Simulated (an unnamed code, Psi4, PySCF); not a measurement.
C₄H₁₀Zn, charge -1, doublet, at a GFN2-xTB geometry (such geometries of metal compounds can be far from the true shape) (a state made from the parent by changing its charge; the spin is typed, not shown lowest) (in this run its highest filled SCF level lies above zero, so its values depend strongly on the basis, on diffuse functions most of all). Base run: REVPBE/def2-SVP run with PySCF.

Here is a job for PySCF.
```python
from pyscf import gto, scf, dft

mol = gto.M(
    atom='''
Zn   -0.35930238    0.19506218    0.98319154
C     1.78502850   -0.89349234    0.43956612
C     1.50710689   -2.04326871   -0.51812868
H     2.39056773   -1.27553541    1.27998039
H     2.42210181   -0.15663541   -0.07710398
H     0.92581332   -1.69676843   -1.37388009
H     0.93021212   -2.83105239   -0.02454080
H     2.42224247   -2.52202426   -0.92043499
C    -1.54664665    0.77263080   -1.09910601
C    -0.58453548    1.53442689   -1.99925380
H    -2.47886524    1.35702728   -1.00783381
H    -1.82989023   -0.16443712   -1.60656393
H     0.34314941    0.97508633   -2.12829590
H    -0.32719072    2.50400299   -1.56264791
H    -0.98478914    1.73669102   -3.01289071
''',
    basis='def2-svp',
    charge=-1,
    spin=1,
    verbose=4,
)

mf = dft.UKS(mol)
mf.xc = 'revpbe'
mf.kernel()
```

The same geometry, method and basis name were run in the unnamed code and Psi4 and PySCF, at each program's defaults and at the settings that a row names. The base is PySCF at its defaults. Differences at the defaults can come from grids, fitting, cores and function types together.

| code and settings | ΔE vs base (mEh) | basis functions | E (Eh) | SCF cycles |
|---|---|---|---|---|
| PySCF, defaults (exact integrals, its default grid, spherical functions) | 0.000 | 137 | -1937.21177 | 13 |
| Psi4, defaults (density fitting with its default set, its default grid, spherical functions) | -0.159 | 137 | -1937.21193 | 13 |
| unnamed code, defaults (factorised integrals, its default grid, spherical functions) | -0.005 | 137 | -1937.21178 | - |
| PySCF, density fitting with def2-universal-jkfit | -0.159 | 137 | -1937.21193 | 13 |
| PySCF, fine grid | -0.007 | 137 | -1937.21178 | 13 |
| Psi4, exact integrals, spherical functions, fine grid | -0.002 | 137 | -1937.21178 | 18 |
| unnamed code, high accuracy | -0.004 | 137 | -1937.21178 | - |

Open shells are given as the SCF converged; they aren't shown to be the lowest states, and a large step between rows can be another state.
